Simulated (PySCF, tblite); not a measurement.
Species: C6H7ClNP.
SMILES: `Cc1ncpc(C)c1Cl`

Level of theory: CAM-B3LYP/def2-SVPD in PySCF (dipole) on a GFN2-xTB geometry, gas phase.

Take the most abundant isotopes and a rigid rotor. 

Problem. What are A, B and C (cm⁻¹)?

Solution. Ia = 308.03, Ib = 426.86, Ic = 728.65 u·Å²; 505379 MHz·u·Å²/I gives 1641, 1184 and 693.6 MHz, that is A = 0.05473, B = 0.03949, C = 0.02314 cm⁻¹.

Problem. Classify the top.

Solution. An asymmetric top; Ray's κ = 0.036.

Problem. What does the inertial defect say?

Solution. Not planar: Δ = Ic − Ia − Ib = -6.24 u·Å². For a rigid frame Δ = −2 Σ m c², so Σ m c² = 3.12 u·Å² lies off the ab plane, practically all of it from hydrogen. The atom farthest from that plane is 0.88 Å away.

Problem. Give the coordinates in the principal-axis frame, origin at the centre of mass.

Solution. The sense of each axis is arbitrary; atoms in the order of the calculation.
```json
{"atom": "C1", "mass (u)": "12.000", "a (Å)": "-1.562", "b (Å)": "2.221", "c (Å)": "0.000"}
{"atom": "C2", "mass (u)": "12.000", "a (Å)": "-0.385", "b (Å)": "1.300", "c (Å)": "0.000"}
{"atom": "N3", "mass (u)": "14.003", "a (Å)": "0.803", "b (Å)": "1.876", "c (Å)": "0.000"}
{"atom": "C4", "mass (u)": "12.000", "a (Å)": "1.925", "b (Å)": "1.201", "c (Å)": "0.000"}
{"atom": "P5", "mass (u)": "30.974", "a (Å)": "2.158", "b (Å)": "-0.523", "c (Å)": "0.000"}
{"atom": "C6", "mass (u)": "12.000", "a (Å)": "0.474", "b (Å)": "-1.012", "c (Å)": "0.000"}
{"atom": "C7", "mass (u)": "12.000", "a (Å)": "0.182", "b (Å)": "-2.481", "c (Å)": "0.001"}
{"atom": "C8", "mass (u)": "12.000", "a (Å)": "-0.556", "b (Å)": "-0.091", "c (Å)": "0.000"}
{"atom": "Cl9", "mass (u)": "34.969", "a (Å)": "-2.189", "b (Å)": "-0.696", "c (Å)": "0.000"}
{"atom": "H10", "mass (u)": "1.008", "a (Å)": "-2.179", "b (Å)": "2.050", "c (Å)": "0.881"}
{"atom": "H11", "mass (u)": "1.008", "a (Å)": "-2.180", "b (Å)": "2.049", "c (Å)": "-0.880"}
{"atom": "H12", "mass (u)": "1.008", "a (Å)": "-1.210", "b (Å)": "3.248", "c (Å)": "0.000"}
{"atom": "H13", "mass (u)": "1.008", "a (Å)": "2.818", "b (Å)": "1.819", "c (Å)": "-0.001"}
{"atom": "H14", "mass (u)": "1.008", "a (Å)": "-0.401", "b (Å)": "-2.752", "c (Å)": "0.881"}
{"atom": "H15", "mass (u)": "1.008", "a (Å)": "1.109", "b (Å)": "-3.052", "c (Å)": "0.000"}
{"atom": "H16", "mass (u)": "1.008", "a (Å)": "-0.404", "b (Å)": "-2.753", "c (Å)": "-0.878"}
```

Problem. Which types of transition are allowed, and where do some lines up to J = 5 fall?

Solution. The dipole components are |μa| = 0.47 D, |μb| = 0.93 D, |μc| = 0.00 D; the mirror of this Cs structure is the ab plane, so μc vanishes by symmetry and there are no c-type lines. The squared components, which scale the intensities, stand as 0.26 : 1.00 (a : b). Some lines, for components of 0.1 D or more:

```
type  branch         J(Ka,Kc)    MHz  lower level (cm⁻¹)
   a       Q  2(1,1) ← 2(1,2)   1471               0.187
   a       Q  4(2,2) ← 4(2,3)   2188               0.713
   a       Q  3(1,2) ← 3(1,3)   2860               0.346
   b       R  2(0,2) ← 1(1,1)   3061               0.078
   b       R  3(0,3) ← 2(1,2)   4708               0.187
   a       R  3(0,3) ← 2(0,2)   4912               0.180
   b       Q  5(2,4) ← 5(1,5)   6067               0.807
   b       R  4(0,4) ← 3(1,3)   6193               0.346
   a       R  3(2,1) ← 2(2,0)   6354               0.289
   b       R  5(1,4) ← 4(2,3)   8739               0.713
   a       R  5(2,4) ← 4(2,3)   8872               0.713
   b       R  3(3,1) ← 2(2,0)   9030               0.289
   b       R  5(4,1) ← 4(3,2)  14753               0.852
   b       R  5(5,0) ← 4(4,1)  15762               1.007
```

Problem. Estimate the classical rotational partition function at 10 K, 50 K and 200 K.

Solution. Point group Cs, symmetry number σ = 1; q = (√π/σ)·√((kT/h)³/(ABC)), k/h = 20836.6 MHz/K: 4590 at 10 K, 51400 at 50 K, 411000 at 200 K.

Its GFN2-xTB frequencies are all real (lowest 86 cm⁻¹). Constants of a rigid frame at the computed geometry: no zero-point averaging, no centrifugal distortion. A rigid rotor knows nothing of internal rotation, which can split or shift real lines. Quadrupole hyperfine structure (14N, 35Cl) is left out.

The run took about 2.6 min of CPU time (one thread, shared machine). This is the CAM-B3LYP/def2-SVPD job that gave the dipole, with the excitations it also computed.
